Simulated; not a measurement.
Someone meant to run CCSD/6-31G* run with an electronic-structure code on H2S, charge +1, doublet, geometry from GFN2-xTB (a state made from the parent by changing its charge; the spin is typed, not shown lowest).

Here is a job for the program.
Input:
```yaml
crystal:
  periodic: [false, false, false]
  atoms:
    - {symbol: S, position_ang: [-0.00036152, -0.00213359, 0.10390253]}
    - {symbol: H, position_ang: [-0.03847239, 1.00861520, -0.81100328]}
    - {symbol: H, position_ang: [0.04425671, -0.97447779, -0.85143727]}
basis:
  gaussian:
    orbitals: 6-31G*
total_charge: 1
magnetization: {spin_polarized: true, initial_magnetization: 1}
correlation: {method: MP2.5}
```

It wrote (shortened):

```
Error: YAML parse error: error: line 12 column 23: unknown variant `MP2.5`, expected one of mp2, rpa, ccsd, ccsd_t, bccd, bccd_t, ccsdt, ccsdt_q, ccsdt_q_b, ccsdtq, fci, sc_nevpt2, fic_nevpt4_sd, fic_mrcisd_q, fic_mrcisd_q_relaxed
  --> <input>:12:23
   |
10 | total_charge: 1
11 | magnetization: {spin_polarized: true, initial_magnetization: 1}
12 | correlation: {method: MP2.5}
   |                       ^ unknown variant `MP2.5`, expected one of mp2, rpa, ccsd, ccsd_t, bccd, bccd_t, ccsdt, ccsdt_q, ccsdt_q_b, ccsdtq, fci, sc_nevpt2, fic_nevpt4_sd, fic_mrcisd_q, fic_mrcisd_q_relaxed
```

### Question
Why isn't this the intended calculation, and what should change?

### Answer
The input asks for MP2.5 (MP2 plus half the third-order correction), a different method from CCSD and not one that the program accepts. The program stops before any SCF cycle: `Error: YAML parse error: error: line 12 column 23: unknown variant 'MP2.5', expected one of mp2, rpa, ccsd, ccsd_t, bccd, bccd_t, ccsdt, ccsdt_q, ccsdt_q_b, ccsdtq, fci, sc_nevpt2, fic_nevpt4_sd, fic_mrcisd_q, fic_mrcisd_q_relaxed`. Mend: ccsd.
```diff
 magnetization: {spin_polarized: true, initial_magnetization: 1}
-correlation: {method: MP2.5}
+correlation: {method: ccsd}
```
The mended run converges to -398.44983 Eh (5 core orbitals frozen).
